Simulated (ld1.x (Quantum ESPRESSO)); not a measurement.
Building the ultrasoft potential for Np (Z = 93) (LDA (PZ), scalar-relativistic).

ld1.x (Quantum ESPRESSO) 7.5 was run on this input:

```
&input
   title='Np', zed=93., rel=1, dft='PZ', iswitch=3,
   config='[Rn] 5f4 6d1.5 7s1.5 7p0',
   nld=4, rlderiv=3.85, eminld=-6.0, emaxld=5.0, deld=0.02
 /
 &inputp
   pseudotype=3, tm=.true., lloc=-1, rcloc=1.85,
   nlcc=.true., new_core_ps=.true., rcore=0.75,
   which_augfun='PSQ', rmatch_augfun=0.95,
   file_pseudopw='Np.UPF', file_wfcaegen='ae.wfc', file_wfcncgen='nc.wfc', file_beta='beta', file_chi='chi', file_wfcusgen='us.wfc'
 /
8
6S  1  0   2.00   0.00  1.85  2.10  0.0
7S  2  0   1.50   0.00  1.85  2.10  0.0
6P  2  1   6.00   0.00  3.00  3.55  0.0
7P  3  1   0.00   0.00  3.00  3.55  0.0
6D  3  2   1.50   0.00  1.95  2.45  0.0
6D  3  2   0.00   0.30  1.95  2.45  0.0
5F  4  3   4.00   0.00  1.00  1.10  0.0
5F  4  3   0.00   0.10  1.00  1.10  0.0
 &test
   configts(1)='5f4 6s2 6p6 6d1.5 7s1.5 7p0'
 /
```

Command:

```bash
ld1.x < Np.in > Np.out
```

Resulting log (shortened: banner, matrices, multipoles, cross overlaps and the repeated all-electron block are left out):

```
[... start of the log left out ...]
     s(6D/6D) =  1.000000  <r> =   3.3037  <r2> =   13.2260  r(max) =   2.3807
     s(7S/7S) =  1.000000  <r> =   4.0059  <r2> =   18.1742  r(max) =   3.4209
     s(7P/7P) =  1.000000  <r> =   6.0519  <r2> =   42.0873  r(max) =   4.9774

     ------------------------ End of All-electron run ------------------------

     --------------------- Generating US pseudopotential ---------------------

      Generating local potential from pseudized AE potential:
      Matching radius rcloc =   1.8500

      Local pseudo, rcloc= 1.854 Estimated cut-off energy=     7.32 Ry

      Computing core charge for nlcc:

       r > 0.75 : true rho core
      Core charge pseudized with two Bessel functions
      Integrated core pseudo-charge :  28.00
      Wfc-us  6S rcutus= 2.101  Estimated cut-off energy=    12.34 Ry
      Wfc-us  7S rcutus= 2.101  Estimated cut-off energy=    24.03 Ry
      Wfc-us  6P rcutus= 3.552  Estimated cut-off energy=     7.10 Ry
      Wfc-us  7P rcutus= 3.552  Estimated cut-off energy=    13.27 Ry
      Wfc-us  6D rcutus= 2.441  Estimated cut-off energy=    18.64 Ry
      Wfc-us  6D rcutus= 2.441  Estimated cut-off energy=    19.53 Ry
      Wfc-us  5F rcutus= 1.097  Estimated cut-off energy=   127.33 Ry
      Wfc-us  5F rcutus= 1.097  Estimated cut-off energy=   128.14 Ry

     Q pseudized with Bessel functions
     Expected ecutrho=     619.2519 due to l1=  3   l2=  3

 %%%%%%%%%%%%%%%%%%%%%%%%%%%%%%%%%%%%%%%%%%%%%%%%%%%%%%%%%%%%%%%%%%%%%%%%%%%%%%
     Error in routine chargeps (1):
     negative rho
 %%%%%%%%%%%%%%%%%%%%%%%%%%%%%%%%%%%%%%%%%%%%%%%%%%%%%%%%%%%%%%%%%%%%%%%%%%%%%%

     stopping ...
```

The run stopped because the spherical valence density built from the smooth waves and the augmentation charge turned negative at some radius.

The run took about 0.16 s on one core of a shared server CPU.
